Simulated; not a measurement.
Spin states of [CdCl]+ ([Cl][Cd+]). Each multiplicity (1, 3) was relaxed separately, from its own PBE0/def2-TZVP with def2 ECPs geometry; that of the singlet:

```xyz
2

Cd    -0.6599    -0.6529    -0.6280
Cl     0.6599     0.6529     0.6280
```

Charge 1. Energies are electronic, without zero-point terms. Only these multiplicities were tried. The multiplicity alone is fixed; the spatial state is the one that the search reached.

What spin state does frozen-core CCSD(T)/def2-TZVP with def2 ECPs (unrestricted) prefer here?

Singlet < triplet. The singlet lies lowest; the triplet follows 37.7 kcal/mol above it.

```csv
state,ΔE (kcal/mol),<S²> of the reference,point group,bonding,Hessian
singlet,0.0,0.00,C∞v,same bonds,minimum
triplet,37.7,2.01,C∞v,same bonds,minimum
```

- singlet: Bonds (Å): Cd1–Cl2 2.245.
- triplet: Bonds (Å): Cd1–Cl2 2.849.

Frozen orbitals beyond the core potentials: 5. Spin–orbit coupling is left out, which matters for heavy atoms.
